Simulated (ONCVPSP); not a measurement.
Lr: one change to an ONCV potential, before and after

lawrencium, optimised norm-conserving Vanderbilt (ONCV), made with ONCVPSP 4.0.1 (PBE, scalar-relativistic). Core [Xe] 4f14 5d10, reference 5f14 6s2 6p6 6d1 7s1 7p1. Waves: 6s+7s: rc 2.25 bohr, ncon 4, nbas 7, qcut 7.1 1/bohr, 2 projectors; 6p+7p: rc 2.80 bohr, ncon 5, nbas 8, qcut 4.2 1/bohr, 2 projectors; 6d: rc 4.00 bohr, ncon 3, nbas 8, qcut 4 1/bohr, 1 projector; 5f: rc 0.90 bohr, ncon 4, nbas 7, qcut 10.6 1/bohr, 1 projector. Local part: polynomial inside 0.60 bohr (lpopt 5, dvloc0 -1 Ha). Core correction: Teter function, fcfact 5.75, rcfact 1.55.

All-electron outer shells of the reference configuration (PBE, scalar-relativistic, ld1.x):

```json
{"shell": "5p", "level (eV)": "-321.10", "outermost node (bohr)": "0.34", "outermost maximum (bohr)": "0.58"}
{"shell": "5d", "level (eV)": "-159.80", "outermost node (bohr)": "0.36", "outermost maximum (bohr)": "0.64"}
{"shell": "6s", "level (eV)": "-72.83", "outermost node (bohr)": "0.62", "outermost maximum (bohr)": "1.07"}
{"shell": "6p", "level (eV)": "-31.59", "outermost node (bohr)": "0.72", "outermost maximum (bohr)": "1.32"}
{"shell": "5f", "level (eV)": "-13.51", "outermost node (bohr)": "0.35", "outermost maximum (bohr)": "0.76"}
{"shell": "7s", "level (eV)": "-6.32", "outermost node (bohr)": "1.40", "outermost maximum (bohr)": "2.83"}
{"shell": "6d", "level (eV)": "-2.59", "outermost node (bohr)": "0.86", "outermost maximum (bohr)": "2.07"}
{"shell": "7p", "level (eV)": "-1.86", "outermost node (bohr)": "1.85", "outermost maximum (bohr)": "4.38"}
```

Change: all radii but the core radius scaled by about 0.84 (s 1.90, p 2.36, d 3.36, f 0.76 bohr); local potential polynomial inside 0.50 bohr (lpopt 5, dvloc0 -1 Ha).

Cutoffs: the cutoffs (Ha) at which the residual kinetic energy of the hardest occupied pseudo-wave falls to 1 and 0.1 mHa per electron; they do not see the model core or the augmentation charge, which bear on the density cutoff. Errors are all-electron minus pseudo energies relative to the spin-unpolarised reference configuration.

**Question.** Predict the effect on cutoff, ghosts and configuration errors.

**Answer.** The potential gets harder (243 Ha and 284 Ha → 340 Ha and 427 Ha); both files keep a bound ghost (d, p, s); the number of tests with a reliable result goes from 4 to 1. A smaller radius makes the pseudo-wave follow the all-electron one further in, where it bends more sharply, so more plane waves are needed.

```tsv
quantity	base	changed
cutoff, loose	243 Ha	340 Ha
cutoff, tight	284 Ha	427 Ha
loose cutoff by channel	s 14 Ha, p 7.2 Ha, d 4.9 Ha, f 243 Ha	s 17 Ha, p 7.1 Ha, d 5.5 Ha, f 340 Ha
bound ghosts	s, p, d	s, p, d
GHOST(+) flags under 300 eV	p at 55.6 eV, d at 120.9 eV	d at 76.5 eV
tests with a reliable result	4 of 4	1 of 4
error for 5f13 6s2 6p6 6d1 7s2 7p1, meV [ΔE 9.79 eV]	+64	-14
rms error of d²Exc/dni dnj with the model core, mHa	1.82	1.57
```

 A true bound ghost makes a file unfit for plane-wave use even where its test errors are small: the radial tests pick states by their node count and pass the ghost by.

Cost: of two timed runs behind this, the shorter needed 4.5 s of wall time and the longer 6.1 s, on one thread (processor not recorded).
